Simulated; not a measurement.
Reaction (ligand exchange at the Si–N bond): `B[Si](C)(N)F` + H₂S → `B[Si](C)(F)S` + NH₃

Calculated with an electronic-structure code (gas phase, PBE0-D4/def2-TZVP geometries, no zero-point term in ΔE). CBS: MP2 limit from def2 TZ/QZ plus the TZ coupled-cluster correction, frozen cores. This one scheme is used for every species. DFT in def2-TZVPP. One conformer a species, not always the lowest. Close contacts that the SMILES don't draw, and that count in the energies: S···B 2.10 Å in `B[Si](C)(F)S`.

| level | ΔE (kJ/mol) |
| --- | --- |
| r2SCAN-D4 | -29.6 |
| PBE0-D4 | -32.5 |
| PBE0 | -30.2 |
| HF/CBS(def2) | 55.9 |

Question: What does CCSD(T)/CBS give? (An estimate is asked.)

Answer: The calculation gave: -9.5 kJ/mol. The listed levels differ from it by -20.1, -23.0, -20.7, 65.4 kJ/mol.

Largest T1 diagnostic among the species: 0.012.

In def2-TZVPP, CCSD(T) changes the Hartree–Fock value by −62.5 kJ/mol (the triples alone add −11.9 kJ/mol) and MP2 changes it by −73.1 kJ/mol. The D4 term adds −4.8 kJ/mol with B3LYP and −2.4 kJ/mol with PBE0; it sums over pairs of atoms, weighted by their polarisabilities, and B3LYP, whose exchange is more repulsive, gets the larger term.

B3LYP here is the variant with VWN-RPA as its local correlation; programs differ in this.

CCSD(T)/CBS has its own doubt, a few kJ/mol and more with outer-core shells, so smaller differences from it don't rank the levels.

Wall times of runs on species here (3 to 12 atoms): PBE0-D4/def2-TZVPP single point (4 runs), 0.25 to 3.5 s each; r2SCAN-D4/def2-TZVPP single point (4 runs), 0.45 to 5.5 s each; PBE0-D4/def2-TZVP relaxation (4 runs), 0.6 to 36 s each; CCSD(T)/def2-TZVPP single point (4 runs), 0.3 s to 3.2 min each. They ran on 2 to 4 threads of AMD EPYC 7R13 or Arm Neoverse V1 (where recorded). Some hosts were shared, and the program was a development build.
